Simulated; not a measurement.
Reactions of C2H10AlBSi, SMILES `C[SiH2][B](C)[AlH2]`.

Calculated with an electronic-structure code (gas phase, PBE0-D4/def2-TZVP geometries, no zero-point term in ΔE). CCSD(T)/CBS adds triple-zeta CCSD(T) − MP2 to the extrapolated MP2 energy (def2 sets, frozen cores). This one scheme is used for every species. Functionals use def2-TZVPP. Elements past krypton have def2 core potentials. For Ge, Sb, Sn outer-core shells are correlated without core-valence functions, which leaves a few kJ/mol of doubt a bond. Scalar relativity is left out up to krypton. One conformer a species, not always the lowest.

```json
{"reaction": "`C[SiH2][B](C)[AlH2]` + `C[CH2][AlH][SH]` → `C[SiH2][CH2][AlH][SH]` + `C[B](C)[AlH2]`", "CCSD(T)/CBS(def2) (eV)": "?"}
{"reaction": "`C[SiH2][B](C)[AlH2]` + `BNC` → `BN[SiH2]C` + `C[B](C)[AlH2]`", "CCSD(T)/CBS(def2) (eV)": "?"}
{"reaction": "`C[SiH2][B](C)[AlH2]` + CH₃SH → `C[S][AlH2]` + `CB[SiH2]C`", "CCSD(T)/CBS(def2) (eV)": "?"}
{"reaction": "`C[SiH2][B](C)[AlH2]` + `[NH2][GeH3]` → `C[SiH2][NH][GeH3]` + `C[BH][AlH2]`", "CCSD(T)/CBS(def2) (eV)": "-0.76"}
{"reaction": "`C[SiH2][B](C)[AlH2]` + `C[O][SnH2][SH]` → `C[SiH2][SnH2][SH]` + `CO[B](C)[AlH2]`", "CCSD(T)/CBS(def2) (eV)": "-1.73"}
{"reaction": "`C[SiH2][B](C)[AlH2]` + `CCSC` → `CCS[SiH2]C` + `C[B](C)[AlH2]`", "CCSD(T)/CBS(def2) (eV)": "-1.27"}
{"reaction": "`C[SiH2][B](C)[AlH2]` + `[SH][SbH2]` → `C[SiH2][S][SbH2]` + `C[BH][AlH2]`", "CCSD(T)/CBS(def2) (eV)": "-0.84"}
{"reaction": "`C[SiH2][B](C)[AlH2]` + `O[SiH2][CH2][GeH3]` → `C[B]([AlH2])[GeH3]` + `C[SiH2]C[SiH2]O`", "CCSD(T)/CBS(def2) (eV)": "-0.31"}
{"reaction": "`C[SiH2][B](C)[AlH2]` + `O=C[SiH2][SiH3]` → `O=C[SiH2][SiH2][AlH2]` + `CB[SiH2]C`", "CCSD(T)/CBS(def2) (eV)": "-0.42"}
{"reaction": "`C[SiH2][B](C)[AlH2]` + `CSS` → `C[SiH2]SSC` + `C[BH][AlH2]`", "CCSD(T)/CBS(def2) (eV)": "-0.82"}
```

Problem. Fill in the missing values. (Estimate.)

Solution. The program gave: `C[SiH2][B](C)[AlH2]` + `C[CH2][AlH][SH]` → `C[SiH2][CH2][AlH][SH]` + `C[B](C)[AlH2]`: -0.91 eV; `C[SiH2][B](C)[AlH2]` + `BNC` → `BN[SiH2]C` + `C[B](C)[AlH2]`: -1.38 eV; `C[SiH2][B](C)[AlH2]` + CH₃SH → `C[S][AlH2]` + `CB[SiH2]C`: -1.46 eV.

Largest T1 diagnostic: 0.016, for `O=C[SiH2][SiH2][AlH2]`.

Wall times of runs on species here (5 to 15 atoms): PBE0-D4/def2-TZVPP single point (26 runs), 0.35 to 8.5 s each on 2 to 4 threads, plus one NVIDIA H100 GPU for 3 of the runs; PBE0-D4/def2-TZVP relaxation (26 runs), 2.7 s to 2.9 min each on 2 to 4 threads, plus one NVIDIA H100 GPU for 4 of the runs; CCSD(T)/def2-TZVPP single point (26 runs), 1.4 s to 18 min each on 2 to 4 threads, plus one NVIDIA H100 GPU for 6 of the runs; PBE0-D4/def2-TZVP vibrational analysis (15 runs), 7.5 s to 6.4 min each on 2 to 4 threads, plus one NVIDIA H100 GPU for one of the runs. They ran on various AMD EPYC, Arm Neoverse and Intel Xeon processors (where recorded). Some hosts and some GPUs were shared, and the program was a development build.
